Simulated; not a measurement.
Task: Neutral nobelium, configuration [Rn] 5f14 7s2. Method: scalar-relativistic Kohn-Sham, PBE, spin-polarised, spherical densities, finite nucleus; Fermi nuclear charge, rms radius 5.9 fm (estimated from 0.836 A^(1/3) + 0.57 fm); computed with a radial shooting solver on a logarithmic mesh with Libxc functionals. Some entries of the table are withheld. Estimate them.

| orbital | occ. | eigenvalue (Ry) | <r^2> (bohr^2) |
|---|---|---|---|
| 1s | 2 | -11020.24 | 0.0001927 |
| 2s | 2 | -2147.082 | 0.002838 |
| 2p | 6 | -1709.292 | 0.002706 |
| 3s | 2 | -559.1113 | 0.01824 |
| 3p | 6 | -440.3424 | 0.02052 |
| 3d | 10 | -353.3466 | 0.01727 |
| 4s | 2 | -150.3850 | 0.08242 |
| 4p | 6 | -111.7640 | 0.09938 |
| 4d | 10 | -78.60424 | 0.1073 |
| 4f | 14 | -45.50396 | 0.1005 |
| 5s | 2 | -34.68486 | 0.3328 |
| 5p | 6 | -22.22870 | (1) |
| 5d | 10 | -10.77348 | (2) |
| 6s | 2 | -4.67812 | 1.629 |
| 6p | 6 | -1.88462 | 2.778 |
| 5f | 14 | -0.42818 | 1.408 |
| 7s | 2 | (3) | 16.29 |

Result: 
(1) 5p <r^2> (bohr^2): 0.4331
(2) 5d <r^2> (bohr^2): 0.5823
(3) 7s eigenvalue (Ry): -0.30245

Time and hardware: the run behind this took 0.41 s (wall time) on one thread (processor not recorded).
